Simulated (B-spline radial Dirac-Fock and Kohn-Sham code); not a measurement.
## X-ray emission lines of Cf⁷¹⁺

System: californium as Cf⁷¹⁺ in the configuration [Ar] 3d9.

These are calculated numbers from a radial B-spline solver; the model is Dirac-Fock energy differences between relaxed states, corrected for Breit and QED terms. A line energy is the difference of two single-hole energies; the list is a selection of electric-dipole transitions between resolved j subshells. Correlation and solid-state effects are left out.

| line | energy (eV) | wavelength (Å) |
| --- | --- | --- |
| Kβ1 | 130357.6 | 0.095111 |
| Kβ3 | 129047.0 | 0.096077 |
| Kα1 | 115185.0 | 0.10764 |
| Kα2 | 109943.2 | 0.11277 |
| Lβ3 | 21291.9 | 0.58231 |
| Lβ4 | 19981.3 | 0.62050 |
| Lη | 18722.9 | 0.66221 |
| Lℓ | 13481.1 | 0.91969 |
